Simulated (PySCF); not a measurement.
**Electron correlation in Pd (palladium, neutral)**

[Kr] 4d9 5s1, high-spin 3D determinant (an excited configuration). All numbers are calculated (PySCF 2.14, scalar relativity by spin-free X2C-1e, in x2c-TZVPPall (8s6p6d2f1g, 79 functions)). Frozen: [Ar] 3d10; 18 electrons correlated.

```tsv
level	correlation energy (mhartree)
CCSD	-587.33
(T)	-17.50
CCSD(T)	-604.83
```

Diagnostics: T1 = 0.014, D1 = 0.0710, largest double amplitude 0.025.

Cost of the coupled-cluster step: about 50 core-seconds, for 18 correlated electrons.

This basis was not built for core-valence correlation, so the inner-shell part is incomplete.
